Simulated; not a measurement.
The numbers below are computed, except where a source is named.
Cm+, configuration [Hg] 5f7 6p4 7s2 6f2 (not the ground configuration). Code: a radial shooting solver on a logarithmic mesh with Libxc functionals. Model: scalar-relativistic Kohn-Sham, LDA (Slater exchange, VWN5 correlation), spin-polarised, spherical densities, finite nucleus; open shells are filled with parallel spins first (spin-orbit coupling, left out, can overturn this in heavy ions); Fermi nuclear charge, rms radius 5.8153 fm.

Normalised radial functions P(r) = r R(r), r in bohr:

| r | 6s down | 6d up |
|---|---|---|
| 0.003279 | 0.1367 | 0.0003 |
| 0.005428 | 0.1410 | 0.0010 |
| 0.008913 | 0.1011 | 0.0034 |
| 0.01475 | -0.0103 | 0.0119 |
| 0.02423 | -0.1620 | 0.0361 |
| 0.03978 | -0.1946 | 0.0915 |
| 0.06586 | 0.0805 | 0.1662 |
| 0.1081 | 0.2891 | 0.1362 |
| 0.179 | -0.2162 | -0.1236 |
| 0.294 | -0.2284 | -0.2131 |
| 0.4866 | 0.5891 | 0.2436 |
| 0.7991 | -0.3303 | 0.2574 |
| 1.323 | -1.0353 | -0.4939 |
| 2.172 | -0.3638 | -0.7442 |
| 3.596 | -0.0238 | -0.3189 |
| 5.905 | -0.0002 | -0.0396 |
| 9.774 | 0.0000 | -0.0007 |
| 16.05 | 0.0000 | 0.0000 |

6s down: eigenvalue -74.745 eV, 5 radial nodes at r = 0.0142, 0.0591, 0.152, 0.333, 0.715 bohr, <r> = 1.33 bohr, 90 % of the charge inside 1.88 bohr. 6d up (empty): eigenvalue -19.089 eV, 3 radial nodes at r = 0.146, 0.386, 0.969 bohr, <r> = 2.24 bohr, 90 % of the charge inside 3.29 bohr.

Time and hardware: the run behind this took 0.48 s of wall time on one thread of Arm Neoverse N1. The host was shared, so the time is rough.
